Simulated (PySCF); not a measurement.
Highest harmonic wavenumber (cm⁻¹) of eight compounds of closed-shell metals: PBE-D3(BJ) beside B3LYP-D3(BJ), computed with PySCF for isolated molecules in the bases named; differences from unrounded values. The eight are the first of their class met in an unordered collection, after screening for sound electronic states; none was chosen by its value. Each level has its own optimised geometry.

| molecule | basis | B3LYP-D3(BJ) | PBE-D3(BJ) | difference |
|---|---|---|---|---|
| Al(F)(OH)2(OH2) (AlFH4O3), SMILES O.[OH][Al]([OH])[F] (of its parts, which are bonded in the computed structure), neutral, multiplicity 1 | def2-SVP | 3943 | 3840 | -103 |
| Al(F)2(SMe) (CH3AlF2S), SMILES [F][Al]([S]C)[F] | def2-SVP | 3175 | ? | ? |
| AlFH₅NO₂Si, SMILES [OH][Al]([OH])[NH][SiH2]F | def2-SVP | 3935 | ? | ? |
| Ga(H)(F)(OMe) (CH4FGaO), SMILES C[O][GaH][F] | def2-SVP | 3067 | 3002 | -65 |
| Al(Cl)3(OH2) (AlCl3H2O), SMILES O.[Cl][Al]([Cl])[Cl] (of its parts, which are bonded in the computed structure), neutral, multiplicity 1 | def2-SVP | 3804 | 3675 | -129 |
| Al(Cl)3(HOMe) (CH₄AlCl₃O), SMILES CO.[Al]([Cl])([Cl])[Cl] (of its parts, which are bonded in the computed structure), neutral, multiplicity 1 | def2-SVP | 3775 | 3628 | -147 |
| Ga(H)(OH)2(SH2) (GaH5O2S), SMILES S.[OH][GaH][OH] (of its parts, which are bonded in the computed structure), neutral, multiplicity 1 | def2-SVP | 3853 | ? | ? |
| Al(H)(Cl)2(HOMe) (CH₅AlCl₂O), SMILES CO.[Cl][AlH][Cl] (of its parts, which are bonded in the computed structure), neutral, multiplicity 1 | def2-SVP | 3724 | 3565 | -159 |

Q: Complete the blanks. (The exact figures need the calculation; the answer reports its results.)

A: 
- Al(F)2(SMe) (CH3AlF2S), SMILES [F][Al]([S]C)[F], PBE-D3(BJ): 3113
- Al(F)2(SMe) (CH3AlF2S), SMILES [F][Al]([S]C)[F], difference: -62
- Ga(H)(OH)2(SH2) (GaH5O2S), SMILES S.[OH][GaH][OH] (of its parts, which are bonded in the computed structure), neutral, multiplicity 1, PBE-D3(BJ): 3743
- Ga(H)(OH)2(SH2) (GaH5O2S), SMILES S.[OH][GaH][OH] (of its parts, which are bonded in the computed structure), neutral, multiplicity 1, difference: -110
- AlFH₅NO₂Si, SMILES [OH][Al]([OH])[NH][SiH2]F, PBE-D3(BJ): 3822
- AlFH₅NO₂Si, SMILES [OH][Al]([OH])[NH][SiH2]F, difference: -112

PBE-D3(BJ) lies below B3LYP-D3(BJ) in 8 and above it in 0 of the eight; the mean signed difference is -111 and the largest -159 cm⁻¹.
